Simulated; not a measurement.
Input (B3LYP-D3(BJ)/def2-TZVP):

Input:
```yaml
crystal:
  periodic: [false, false, false]
  atoms:
    - {symbol: Be, position_ang: [0.00620935, 0.00379732, 0.00129970]}
    - {symbol: H, position_ang: [0.50550033, -0.69605675, 0.94894541]}
    - {symbol: H, position_ang: [-0.49343428, 0.70345006, -0.94606859]}
basis:
  gaussian:
    orbitals: def2-TZVP
hamiltonian:
  xc: b3lyp
  dispersion: d3bj
relax: {f_tol: 0.002, max_steps: 150}
```

End of the output:

```
reference -433.21929340 eV, -15.9205153858 hartree; 3, 3 occupied and 28, 28 virtual orbitals, 229 factors
relax step   2: F+E_penalty+E_count = -433.24502076 eV  Δ(F+E_penalty+E_count) = -3.767e-2 eV  max|allowed force component| = 1.905e-1 eV/Å  Δτ_max = 0.0343 Å  (18 SCF iters, accepted)
these checks for a lower state are left out or cut short: starts, cluster_reference, orbital_swaps, neighbouring_geometries, increment
integrals: 0.00 GiB planned
229 factors; their error is unknown
mean field: 0.05 GiB planned
mean field -433.22327290 eV, -15.9206616297 hartree, gradient 5.5e-5 eV, S^2 0.000000; 0 other end points of the search recorded, 0 dependent functions left out
the calculation of the forces begins
reference -433.22348345 eV, -15.9206693675 hartree; 3, 3 occupied and 28, 28 virtual orbitals, 229 factors
relax step   3: F+E_penalty+E_count = -433.24916584 eV  Δ(F+E_penalty+E_count) = -4.145e-3 eV  max|allowed force component| = 7.042e-3 eV/Å  Δτ_max = 0.0157 Å  (22 SCF iters, accepted)
these checks for a lower state are left out or cut short: starts, cluster_reference, orbital_swaps, neighbouring_geometries, increment
integrals: 0.00 GiB planned
229 factors; their error is unknown
mean field: 0.05 GiB planned
mean field -433.22328052 eV, -15.9206619100 hartree, gradient 4.3e-5 eV, S^2 0.000000; 0 other end points of the search recorded, 0 dependent functions left out
the calculation of the forces begins
reference -433.22349108 eV, -15.9206696479 hartree; 3, 3 occupied and 28, 28 virtual orbitals, 229 factors
relax step   4: F+E_penalty+E_count = -433.24917175 eV  Δ(F+E_penalty+E_count) = -5.908e-6 eV  max|allowed force component| = 3.000e-5 eV/Å  Δτ_max = 0.0006 Å  (16 SCF iters, accepted)
integrals: 0.00 GiB planned
229 factors; their error is unknown
mean field: 0.05 GiB planned
mean field evaluation 32: about -433.2233 eV, gradient 4.3e-5 eV
mean field -433.22328052 eV, -15.9206619100 hartree, gradient 4.3e-5 eV, S^2 0.000000; 1 other end points of the search recorded, 0 dependent functions left out
the calculation of the forces begins
reference -433.22349108 eV, -15.9206696479 hartree; 3, 3 occupied and 28, 28 virtual orbitals, 229 factors
Total energy: -433.24938231 eV, -15.9216211328 hartree
Atom 0 at     0.006090     0.003730     0.001393 Å, force     0.000010     0.000002    -0.000003 eV/Å
Atom 1 at     0.525343    -0.723739     0.986429 Å, force     0.000010    -0.000022     0.000030 eV/Å
Atom 2 at    -0.513158     0.731200    -0.983645 Å, force    -0.000020     0.000020    -0.000027 eV/Å
Dipole moment:    -0.000002    -0.000001     0.000001 e Å
```
